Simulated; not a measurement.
Cost and result for the atomization energy of C2H3Cl3SSi, SMILES `C=CS[Si](Cl)(Cl)Cl` (10 atoms, 9 bonds).

Cartesian coordinates in Å:
```
C -0.662 -1.520 -0.369
C -0.135 -1.277 0.822
S 0.547 0.201 1.490
Si 0.516 1.609 -0.079
Cl 1.359 3.267 0.730
Cl -1.360 2.058 -0.721
Cl 1.594 1.020 -1.697
H -1.031 -2.514 -0.591
H -0.751 -0.779 -1.152
H -0.078 -2.065 1.567
```

Total charge 0; spin multiplicity 1. All single points use the PBE0-D4/def2-TZVP geometry. It is one conformer, not always the lowest. Program: an electronic-structure code. All runs use 2 threads of an AMD EPYC 7R13 on a shared host and a share of an NVIDIA H100 80 GB. Times are those of one run each, without the atoms' runs, and a repeat can differ threefold. Electronic energies, without spin–orbit coupling; frozen cores. CCSD(T)/CBS adds CCSD(T) − MP2 in def2-TZVPP to the MP2 limit, and its time is that of the two runs behind it. T1 = 0.011. B3LYP takes the VWN-RPA correlation (the form of Gaussian; ORCA's B3LYP/G).

CCSD(T)/CBS is a level of theory with its own doubt, some kJ/mol a heavy atom from the limit and from the frozen cores, so smaller differences don't rank the functionals.

| level | functions | wall time | atomization (kcal/mol) | difference from CCSD(T)/CBS | per bond |
| --- | --- | --- | --- | --- | --- |
| r2SCAN-D4/def2-TZVPP (with forces) | 314 | 5.5 s | 903.2 | 9.3 | 1.0 |
| PBE0-D4/def2-TZVPP | 314 | 6 s | 903.5 | 9.6 | 1.1 |
| B3LYP-D4/def2-TZVPP (with forces) | 314 | 6 s | 886.1 | -7.8 | -0.9 |
| PBE-D4/def2-TZVPP (with forces) | 314 | 6.5 s | 919.6 | 25.7 | 2.9 |
| ωB97X-V/def2-TZVPP | 314 | 6.5 s | 897.6 | 3.7 | 0.4 |
| B2PLYP/def2-TZVPP | 314 | 6.5 s | 876.0 | -17.9 | -2.0 |
| MP2/def2-QZVPP | 554 | 8 s | 912.7 | 18.8 | 2.1 |
| ωB97M-V/def2-TZVPP (with forces) | 314 | 12 s | 900.8 | 6.9 | 0.8 |
| CCSD(T)/def2-TZVPP | 314 | 15 s | 863.5 | -30.4 | -3.4 |
| CCSD(T)/CBS(def2) | – | 23 s | 893.9 | 0.0 | 0.0 |

From PBE to PBE0 (25 % exact exchange), in def2-TZVPP and without D4, the atomization energy moves by −14.6 kcal/mol: exact exchange takes away binding that semilocal exchange gives to molecules. The D4 term adds +17.9 kcal/mol with B3LYP and +9.5 kcal/mol with PBE0; it sums over pairs of atoms, weighted by their polarisabilities, and B3LYP, whose exchange is more repulsive, gets the larger term. In def2-TZVPP, CCSD(T) changes the Hartree–Fock value by +216.6 kcal/mol (the triples alone add +20.0 kcal/mol) and MP2 changes it by +248.0 kcal/mol; breaking electron pairs costs correlation energy, which Hartree–Fock lacks.
